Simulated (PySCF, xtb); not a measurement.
C4H10N, SMILES CC([NH])(C)C, multiplicity 2. One conformer was computed; it need not be the lowest.

Harmonic wavenumbers (cm⁻¹) from GFN2-xTB in xtb 6.7.1 at its own minimum, in rising order: 131, 159, 223, 236, 302, 329, 404, 427, 457, 782, 917, 940, 954, 982, 1002, 1017, 1103, 1144, 1262, 1275, 1363, 1385, 1407, 1461, 1477, 1480, 1489, 1496, 1504, 3016, 3025, 3028, 3031, 3037, 3040, 3043, 3058, 3063, 3346.

Q: What does PBE-D3(BJ)/def2-SVP (PySCF) give at its own minimum? (The exact figures need the calculation; the answer reports its results.)

A: 198, 216, 262, 262, 325, 335, 403, 437, 448, 738, 894, 898, 911, 916, 964, 984, 1104, 1160, 1185, 1296, 1311, 1331, 1350, 1390, 1402, 1402, 1416, 1421, 1439, 2962, 2964, 2975, 3053, 3056, 3067, 3067, 3072, 3073, 3257. Paired by order, the mean absolute difference is 41 cm⁻¹ and the zero-point energies are 82.6 and 81.4 kcal/mol.
